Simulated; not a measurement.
Ionisation ladder of thorium, from Th III to Th XXIV. Each ion is in the ground configuration listed by NIST, and IE = E(next ion) - E(this ion). All-electron calculation, scalar-relativistic Kohn-Sham, SCAN, spin-polarised, spherical densities, finite nucleus; open shells are filled with parallel spins first (spin-orbit coupling, left out, can overturn this in heavy ions); meta-GGA in the generalised Kohn-Sham scheme; Fermi nuclear charge, rms radius 5.7848 fm. Program: a radial shooting solver on a logarithmic mesh with Libxc functionals.

| species | configuration | E (hartree) | IE, Delta-SCF (eV) | IE, NIST (eV) | kind | error (eV) |
|---|---|---|---|---|---|---|
| Th III | [Rn] 5f1 6d1 | -26436.8373 | 17.586 | 18.32 | semi-emp. | -0.734 |
| Th IV | [Rn] 5f1 | -26436.1910 | 28.846 | 28.65 | exp. | +0.198 |
| Th V | [Rn] | -26435.1310 | 61.226 | 58 | theory | +3.226 |
| Th VI | [Hg] 6p5 | -26432.8810 | 72.554 | 69 | theory | +3.454 |
| Th VII | [Hg] 6p4 | -26430.2147 | 84.256 | 82 | theory | +2.256 |
| Th VIII | [Hg] 6p3 | -26427.1183 | 100.84 | 95 | theory | +5.8 |
| Th IX | [Hg] 6p2 | -26423.4126 | 113.33 | 118 | theory | -4.7 |
| Th X | [Hg] 6p1 | -26419.2478 | 126.03 | 133 | theory | -7.0 |
| Th XI | [Hg] | -26414.6164 | 167.74 | 165 | theory | +2.7 |
| Th XII | [Xe] 4f14 5d10 6s1 | -26408.4522 | 184.47 | 181 | theory | +3.5 |
| Th XIII | [Xe] 4f14 5d10 | -26401.6731 | 266.36 | 262 | theory | +4.4 |
| Th XIV | [Xe] 4f14 5d9 | -26391.8846 | 290.11 | 285 | theory | +5.1 |
| Th XV | [Xe] 4f14 5d8 | -26381.2233 | 314.21 | 310 | theory | +4.2 |
| Th XVI | [Xe] 4f14 5d7 | -26369.6764 | 338.62 | 336 | theory | +2.6 |
| Th XVII | [Xe] 4f14 5d6 | -26357.2322 | 363.19 | 362 | theory | +1.2 |
| Th XVIII | [Xe] 4f14 5d5 | -26343.8852 | 397.73 | 389 | theory | +8.7 |
| Th XIX | [Xe] 4f14 5d4 | -26329.2687 | 423.88 | 424 | theory | -0.1 |
| Th XX | [Xe] 4f14 5d3 | -26313.6913 | 450.32 | 451 | theory | -0.7 |
| Th XXI | [Xe] 4f14 5d2 | -26297.1424 | 476.99 | 480 | theory | -3.0 |
| Th XXII | [Xe] 4f14 5d1 | -26279.6134 | 503.81 | 508 | theory | -4.2 |
| Th XXIII | [Xe] 4f14 | -26261.0987 | 649.29 | 650 | theory | -0.7 |
| Th XXIV | [Kr] 4d10 4f14 5s2 5p5 | -26237.2378 | 679.00 | 680 | theory | -1.0 |

Reference values: NIST Atomic Spectra Database (exp. = measured, semi-emp. = semi-empirical, theory = theoretical value adopted there). Errors are taken from the NIST values before rounding. The ionisation energy per charge of the ion left behind rises most, in proportion, at Th V ([Rn]), from 7.212 to 12.245 eV. Open shells are spherical and high-spin; term and fine-structure splittings are not resolved. Spin-orbit splitting is averaged out at the scalar-relativistic level.

Run times: 23 timed runs behind this took 0.32 to 0.48 s of wall time each (median 0.35 s), on one thread (processor not recorded).
